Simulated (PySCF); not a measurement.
Several orderings of computed values.

All species are isolated and taken at one optimised geometry, non-relativistic unless stated; the electronic structure was computed with PySCF and density fitting.

The conformers computed, where there is a choice (atom-mapped SMILES and torsion angles):
- `[F:1][C:2]([F:3])([F:4])[SiH2:5][C:6]1([Cl:7])[CH2:8][CH2:9][CH2:10]1`: F1–C2–Si5–C6 180°, C2–Si5–C6–Cl7 180°
- `[CH3:1]/[C:2](=[CH:3]\[C@@H:4]([F:5])[Cl:6])[CH2:7][SiH:8]([F:9])[F:10]`: C2–C3–C4–F5 160°, C1–C2–C7–Si8 -78°, C2–C7–Si8–F9 177°
- `[CH3:1]/[CH:2]=[C:3](\[CH2:4][Cl:5])[SiH2:6][C:7]([F:8])([F:9])[F:10]`: C2–C3–C4–Cl5 179°, C2–C3–Si6–C7 0°, C3–Si6–C7–F8 60°
- `[H]/[C:1]=[C:2](/[CH3:3])[SiH:4]1[CH2:5][SiH2:6][CH2:7]1`: C1–C2–Si4–C5 130°
- `[CH3:1]/[C:2](=[CH:3]/[Cl:4])[C@@H:5]([SiH3:6])[C:7]([F:8])([F:9])[F:10]`: C1–C2–C5–Si6 -85°, C2–C5–C7–F8 49°
- `[F:1][C:2]([F:3])([F:4])[Si@H:5]([CH2:6][Cl:7])[CH:8]1[CH2:9][CH2:10]1`: F1–C2–Si5–C6 -49°, C2–Si5–C6–Cl7 179°, C2–Si5–C8–C9 -176°
- `[CH3:1]/[CH:2]=[C:3](\[Cl:4])[CH2:5][SiH2:6][C:7]([F:8])([F:9])[F:10]`: C2–C3–C5–Si6 -132°, C3–C5–Si6–C7 162°, C5–Si6–C7–F8 -116°
- `[F:1][C:2]([F:3])([F:4])[C@@H:5]([Cl:6])[C@H:7]1[CH2:8][CH2:9][SiH2:10]1`: F1–C2–C5–Cl6 176°, C2–C5–C7–C8 178°
- `[CH3:1]/[CH:2]=[C:3](/[Cl:4])[CH2:5][SiH2:6][C:7]([F:8])([F:9])[F:10]`: C2–C3–C5–Si6 -105°, C3–C5–Si6–C7 173°, C5–Si6–C7–F8 58°

The conformers of `FC(F)(F)[Si@@H]1CC[C@@H](Cl)C1` and `FC(F)[C@@]1(F)CC[C@H](F)C1` aren't listed.

**Question.** Rank by smallest rotational constant, highest first (GFN2-xTB).
A. `C/C(=C\[C@@H](F)Cl)C[SiH](F)F`
B. `FC(F)(F)[SiH2]C1(Cl)CCC1`
C. `C/C=C(\CCl)[SiH2]C(F)(F)F`
D. `[H]/[C]=C(/C)[SiH]1C[SiH2]C1` [radical]

**Answer.** D (1.065 GHz), B (0.546 GHz), C (0.446 GHz), A (0.335 GHz).

**Question.** Give the two extremes of that set in cm⁻¹.

**Answer.** `C/C(=C\[C@@H](F)Cl)C[SiH](F)F`: 0.0112 cm⁻¹; `[H]/[C]=C(/C)[SiH]1C[SiH2]C1` [doublet state]: 0.0355 cm⁻¹.

**Question.** Rank by dipole moment, highest first (PBE0/pcSseg-1 at GFN2-xTB geometries).
A. `FC(F)(F)[SiH2]C1(Cl)CCC1`
B. `FC(F)(F)[Si@H](CCl)C1CC1`
C. `C(/C([SiH2]C(F)(F)F)=C\C)Cl`
D. `C/C(=C/Cl)[C@@H]([SiH3])C(F)(F)F`
E. `FC([SiH2]C/C(=C/C)Cl)(F)F`

**Answer.** C (3.93 D), E (3.06 D), D (2.00 D), B (1.61 D), A (1.18 D).

**Question.** Rank by HOMO energy, lowest first (PBE0/pcSseg-1 at GFN2-xTB geometries).
A. `FC(F)[C@@]1(F)CC[C@H](F)C1`
B. `FC(F)(F)[Si@@H]1CC[C@@H](Cl)C1`
C. `C/C=C(\CCl)[SiH2]C(F)(F)F`
D. `C/C=C(\Cl)C[SiH2]C(F)(F)F`
E. `C/C(=C\[C@@H](F)Cl)C[SiH](F)F`
F. `FC(F)(F)[C@@H](Cl)[C@H]1CC[SiH2]1`

**Answer.** A (-9.15 eV), B (-8.73 eV), F (-8.30 eV), C (-7.77 eV), E (-7.63 eV), D (-7.31 eV).

**Question.** By how much do the two ends of that ranking differ?

**Answer.** By 1.84 eV, between `C/C=C(\Cl)C[SiH2]C(F)(F)F` and `FC(F)[C@@]1(F)CC[C@H](F)C1`.

**Question.** Rank by HOMO–LUMO gap, lowest first (PBE0/pcSseg-1 at GFN2-xTB geometries).
A. `FC(F)[C@@]1(F)CC[C@H](F)C1`
B. `FC(F)(F)[Si@@H]1CC[C@@H](Cl)C1`
C. `FC(F)(F)[C@@H](Cl)[C@H]1CC[SiH2]1`
D. `C/C(=C/Cl)[C@@H]([SiH3])C(F)(F)F`
E. `C/C=C(\Cl)C[SiH2]C(F)(F)F`
F. `C/C=C(\CCl)[SiH2]C(F)(F)F`
G. `C(/C(Cl)=C\C)[SiH2]C(F)(F)F`

**Answer.** D (6.87 eV), G (6.97 eV), F (7.08 eV), E (7.25 eV), C (8.34 eV), B (9.18 eV), A (10.48 eV).

**Question.** By how much do the two ends of that ranking differ?

**Answer.** By 3.61 eV, between `FC(F)[C@@]1(F)CC[C@H](F)C1` and `C/C(=C/Cl)[C@@H]([SiH3])C(F)(F)F`.

Timing: 11 timed runs behind this (inputs of 18 atoms) took 46 s to 1.8 min of wall time each (median 91 s), on one thread of various Arm Neoverse processors. The hosts were shared with other jobs.
